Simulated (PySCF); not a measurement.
NICS in rings of unrelated molecules.

NICS is the negative of the GIAO shielding at a point without a nucleus: at the ring centre (0) and 1 Å above and below it (1); zz is the component along the ring normal. Level: GIAO PBE0/pcSseg-1 (PySCF, non-relativistic, gas phase) on the GFN2-xTB geometries, one conformer each. Atom numbers follow the mapped SMILES.

Question: Order these rings by mean NICS(1)zz, lowest (most negative) first (ppm).
A. ring C6–C7–C8–C10 in `[CH3:1][C:2](=[O:3])[O:4][CH:5]=[C:6]1[CH2:7][CH:8]([CH3:9])[CH2:10]1`
B. ring C3–C4–C6–C7 in `[CH3:1][SiH2:2][C@@H:3]1[C:4]([Cl:5])=[CH:6][C@@H:7]1[Cl:8]`
C. ring C2–C3–C4–C9–O11 in `[O:1]=[C:2]1[CH:3]=[C:4]([C:5]([F:6])([F:7])[F:8])[C:9](=[O:10])[O:11]1`
D. ring C4–C5–C6–C7–C8 in `[F:1][CH:2]([F:3])[C:4]1=[CH:5][C:6]2([CH:7]=[CH:8]1)[CH2:9][CH2:10]2`
E. ring C6–C7–C8–C9–C10–C11 in `[CH2:1]=[CH:2][S:3](=[O:4])(=[O:5])[c:6]1[cH:7][cH:8][cH:9][cH:10][cH:11]1`
F. ring C5–C6–C7–O8–C9 in `[F:1][C:2]([F:3])([F:4])[c:5]1[cH:6][cH:7][o:8][c:9]1[S-:10]` (charge -1)
G. ring C3–C4–C5–C6–C7–C8 in `[O:1]=[CH:2][c:3]1[cH:4][cH:5][c:6]2[c:7]([cH:8]1)[CH2:9]2`

Answer: E (-29.1), G (-25.8), F (-17.5), D (-12.3), C (-2.9), B (-1.8), A (3.3).

| SMILES | ring | NICS(0) | NICS(1) | NICS(1)zz | HOMA | rms pucker (Å) | ring atoms with four or more neighbours |
| --- | --- | --- | --- | --- | --- | --- | --- |
| C=CS(=O)(=O)c1ccccc1 | 6-membered carbocycle; formal bonds all aromatic | -9.3 | -11.8 | -29.1 | 0.99 | 0.00 | 0 |
| O=Cc1ccc2c(c1)C2 | 6-membered carbocycle; formal bonds all aromatic | -7.7 | -11.4 | -25.8 | 0.84 | 0.00 | 0 |
| FC(F)(F)c1ccoc1[S-] | 5-membered ring with O; formal bonds all aromatic | -9.6 | -7.9 | -17.5 | 0.27 | 0.00 | 0 |
| FC(F)C1=CC2(C=C1)CC2 | 5-membered carbocycle; formal bonds 2 double, 3 single | -3.8 | -5.8 | -12.3 | – | 0.00 | 1 |
| O=C1C=C(C(F)(F)F)C(=O)O1 | 5-membered ring with O; formal bonds 1 double, 4 single | -1.1 | -3.6 | -2.9 | -1.21 | 0.00 | 0 |
| C[SiH2][C@@H]1C(Cl)=C[C@@H]1Cl | 4-membered carbocycle; formal bonds 1 double, 3 single | -4.2 | -3.1 | -1.8 | – | 0.02 | 2 |
| CC(=O)OC=C1CC(C)C1 | 4-membered carbocycle; formal bonds all single | 1.7 | -0.5 | 3.3 | – | 0.01 | 3 |

NICS(0) gives another order. The isotropic NICS(1) gives the same order. Over the 4 rings with a HOMA value its correlation coefficient with NICS(1)zz is -0.99. HOMA uses Krygowski's 1993 parameters; it is left out where a ring has a four-coordinate atom, a triple bond, no multiple bond or a kind of bond without parameters. NICS(1) and NICS(1)zz are means over the two faces.

Cost: 7 timed runs behind this (PBE0/pcSseg-1 NMR shielding; inputs of 12 to 22 atoms) took 26 s to 2 min of wall time each (median 59 s), on one thread of various Arm Neoverse and Intel Xeon processors (where recorded). Some hosts were shared with other jobs.
